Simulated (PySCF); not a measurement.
**Quadrupole couplings in `[O+]#[N]->[W-]1234([F])(<-[N]#[O+])<-[cH]5[cH]->1[cH]->2[cH-]->3[cH]->45`, C₅H₅FN₂O₂W**

Bonds: W1-C2, W1-C3, W1-C4, W1-C5, W1-C6, W1-N12, W1-N14, W1-F16, C2-C3, C2-C6, C3-C4, C4-C5, C5-C6, N12-O13, N14-O15. C2 carries H7; C3 carries H8; C4 carries H9; C5 carries H10; C6 carries H11.

Calculated values (PySCF 2.14 with density-fitted X2C routines): field gradients with picture change, PBE0/pcSseg-1 (x2c-TZVPall-2c with s functions decontracted on W), two-component X2C with spin–orbit coupling (screened-nuclear two-electron part), no solvent, Gaussian nuclear model, PBE0-D3(BJ)/def2-SVP geometry.

Quadrupole moments (barn): 17O -0.02558, 14N 0.02044.

(1) Give Vzz, the asymmetry η and eQq/h.

(2) What do the heavy atoms' gradients become without picture change?

Results:

(1) 
| nucleus | atoms | Vzz (au) | η | eQq/h (MHz) |
| --- | --- | --- | --- | --- |
| 17O | O13/O15 | -1.704 | 0.39 | 10.24 |
| 14N | N12/N14 | 0.699 | 0.67 | 3.35 |

(2) 
| atoms | with picture change | without |
| --- | --- | --- |
| W1 | 2.246 | -2.354 |

Vzz in au. Without picture change the untransformed operator acts on decoupled orbitals, whose amplitude near the nucleus is too large.

Timing: the PySCF run behind this (16 atoms in its input) took 19 min (wall time) on one thread of Arm Neoverse V2, with a peak memory of 2.5 GiB. The host was shared, so the time is rough.
